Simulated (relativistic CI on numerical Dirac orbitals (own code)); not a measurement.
**Forbidden lines of Rn57+**

Computed by Dirac-Coulomb-Breit CI, separate exchange-only KLI orbitals for each configuration, a model potential for QED, unscaled Slater integrals (own radial code, finite nucleus).

Configurations in the expansion (outside the closed core [Ar]): 3d¹⁰4s, 3d¹⁰4p, 3d¹⁰4d, 3d¹⁰4f, 3d¹⁰5s, 3d¹⁰5p, 3d¹⁰5d, 3d¹⁰5f, 3d¹⁰5g, 3d⁹4p², 3d¹⁰6s, 3d⁹4s², 3d⁸4s4p², 3d¹⁰6p, 3d⁹4p4d, 3d¹⁰6d. Levels of other configurations are missing.

| λ vac (Å) | Lower | Upper | Type | A (s⁻¹) | log gf |
| --- | --- | --- | --- | --- | --- |
| 4.1049 | 3d¹⁰4p ²P°3/2 [3] | 3d⁹4p4d ²P°1/2 [145] | E2 | 1.90e+10 | -4.02 |
| 4.1246 | 3d¹⁰4p ²P°1/2 [2] | 3d⁹4p4d ⁴F°5/2 [80] | E2 | 1.49e+10 | -3.64 |
| 4.2949 | 3d¹⁰4p ²P°3/2 [3] | 3d⁹4p4d ²P°3/2 [117] | E2 | 5.80e+10 | -3.19 |
| 4.3068 | 3d¹⁰4p ²P°3/2 [3] | 3d⁹4p4d ²P°1/2 [113] | E2 | 5.24e+10 | -3.54 |
| 4.3157 | 3d¹⁰4p ²P°1/2 [2] | 3d⁹4p4d ²F°5/2 [62] | E2 | 7.53e+10 | -2.90 |
| 4.3177 | 3d¹⁰4p ²P°1/2 [2] | 3d⁹4p4d ²D°3/2 [60] | E2 | 7.85e+10 | -3.06 |
| 4.3202 | 3d¹⁰4p ²P°3/2 [3] | 3d⁹4p4d ²P°1/2 [110] | E2 | 2.99e+10 | -3.78 |
| 4.3233 | 3d¹⁰4p ²P°3/2 [3] | 3d⁹4p4d ²D°5/2 [108] | E2 | 4.92e+10 | -3.08 |
| 4.4131 | 3d¹⁰4p ²P°1/2 [2] | 3d⁹4p4d ⁴F°5/2 [44] | E2 | 1.11e+10 | -3.71 |
| 4.4198 | 3d¹⁰4p ²P°1/2 [2] | 3d⁹4p4d ⁴D°3/2 [42] | E2 | 6.99e+09 | -4.09 |
| 4.7083 | 3d¹⁰4p ²P°3/2 [3] | 3d⁹4p² ²F7/2 [50] | M2 | 5.74e+07 | -5.82 |
| 4.7126 | 3d¹⁰4p ²P°1/2 [2] | 3d⁹4p² ²F5/2 [28] | M2 | 4.17e+07 | -6.08 |
| 4.8829 | 3d¹⁰4s ²S1/2 [1] | 3d⁹4p² ²D5/2 [24] | E2 | 1.21e+08 | -5.58 |
| 5.1290 | 3d¹⁰4s ²S1/2 [1] | 3d⁹4s² ²D3/2 [23] | E2 | 1.77e+10 | -3.55 |
| 5.1380 | 3d¹⁰4p ²P°3/2 [3] | 3d⁹4p² ²F7/2 [33] | M2 | 3.69e+06 | -6.93 |
| 5.1443 | 3d¹⁰4p ²P°1/2 [2] | 3d⁹4p² ²D5/2 [24] | M2 | 1.65e+07 | -6.41 |
| 5.1629 | 3d¹⁰4p ²P°3/2 [3] | 3d⁹4p² ⁴D7/2 [26] | M2 | 1.64e+07 | -6.28 |
| 5.4363 | 3d¹⁰4s ²S1/2 [1] | 3d⁹4s² ²D5/2 [18] | E2 | 1.58e+10 | -3.38 |
| 53.474 | 3d⁹4p² ⁴D7/2 [26] | 3d⁹4p² ²F7/2 [50] | M1 | 2.95e+07 | -4.00 |
| 53.509 | 3d⁹4p² ⁴D7/2 [26] | 3d⁹4p² ⁴F9/2 [49] | M1 | 3.99e+07 | -3.77 |
| 54.018 | 3d⁹4p² ⁴F5/2 [36] | 3d⁹4p² ²F7/2 [74] | M1 | 5.79e+07 | -3.69 |
| 54.429 | 3d⁹4p² ²D5/2 [24] | 3d⁹4p² ²F7/2 [33] | M1 | 4.20e+06 | -4.83 |
| 54.429 | 3d⁹4p² ²D5/2 [24] | 3d⁹4p² ²F7/2 [33] | E2 | 4.20e+06 | -4.83 |
| 54.558 | 3d⁹4p² ²F5/2 [28] | 3d⁹4p² ²F7/2 [50] | M1 | 4.47e+07 | -3.80 |
| 54.759 | 3d⁹4p² ²G7/2 [37] | 3d⁹4p² ²F7/2 [74] | E2 | 5.06e+06 | -4.74 |
| 54.759 | 3d⁹4p² ²G7/2 [37] | 3d⁹4p² ²F7/2 [74] | M1 | 4.61e+07 | -3.78 |
| 54.952 | 3d⁹4p² ²G9/2 [29] | 3d⁹4p² ²F7/2 [50] | M1 | 1.13e+07 | -4.39 |
| 54.989 | 3d⁹4p² ²G9/2 [29] | 3d⁹4p² ⁴F9/2 [49] | E2 | 4.25e+06 | -4.71 |
| 54.989 | 3d⁹4p² ²G9/2 [29] | 3d⁹4p² ⁴F9/2 [49] | M1 | 4.26e+07 | -3.71 |
| 55.998 | 3d⁹4p² ²D3/2 [25] | 3d⁹4p² ²G7/2 [37] | E2 | 3.99e+06 | -4.82 |
| 56.153 | 3d⁹4p² ²D5/2 [24] | 3d⁹4p² ²F5/2 [28] | M1 | 6.02e+07 | -3.77 |
| 56.291 | 3d⁹4p² ²F7/2 [33] | 3d⁹4p² ²F7/2 [50] | M1 | 1.23e+07 | -4.33 |
| 56.330 | 3d⁹4p² ²F7/2 [33] | 3d⁹4p² ⁴F9/2 [49] | M1 | 2.21e+07 | -3.98 |
| 57.350 | 3d⁹4p² ²D5/2 [24] | 3d⁹4p² ⁴D7/2 [26] | M1 | 5.94e+07 | -3.63 |
| 58.176 | 3d⁹4p4d ²H°9/2 [78] | 3d⁹4p4d ²H°11/2 [133] | M1 | 5.21e+07 | -3.50 |
| 58.214 | 3d⁹4p4d ⁴F°9/2 [55] | 3d⁹4p4d ⁴H°13/2 [101] | E2 | 3.18e+06 | -4.65 |
| 58.287 | 3d⁹4p4d ²G°9/2 [63] | 3d⁹4p4d ⁴G°11/2 [105] | M1 | 4.32e+07 | -3.58 |
| 59.054 | 3d⁹4p4d ²H°11/2 [57] | 3d⁹4p4d ⁴H°13/2 [101] | E2 | 1.21e+06 | -5.05 |
| 59.054 | 3d⁹4p4d ²H°11/2 [57] | 3d⁹4p4d ⁴H°13/2 [101] | M1 | 5.02e+07 | -3.43 |
| 88.179 | 3d⁹4p4d ⁴H°13/2 [101] | 3d⁹4p4d ²H°11/2 [133] | M1 | 1.75e+07 | -3.61 |
| 89.760 | 3d⁹4p² ⁴F9/2 [49] | 3d⁹4p² ²F7/2 [74] | M1 | 1.82e+07 | -3.76 |
| 90.380 | 3d⁹4p² ²G9/2 [29] | 3d⁹4p² ²G7/2 [37] | M1 | 1.83e+07 | -3.75 |

Terms are leading LS components. Brackets give the number of a level in order of energy, since labels repeat. The list gives strong lines, with weight on those to low levels, among the lowest 147 of 358 levels, so that lines to higher ones, which can be the strongest, are missing. Levels whose partners in the same complex of configurations lie outside the list can be far off, and so can their lines. Rates are taken at the computed energies, electric ones in the length gauge.

At this charge energies of transitions that change n are usually good to better than 1 %, and those within a shell (Δn = 0) to a few per cent.

LS names give the leading component of a level, which can be under half, so a name can repeat, a term be missing and a line seem to break the LS rules.

Run time: the calculation behind this took 0.83 s of wall time on one thread (processor not recorded).
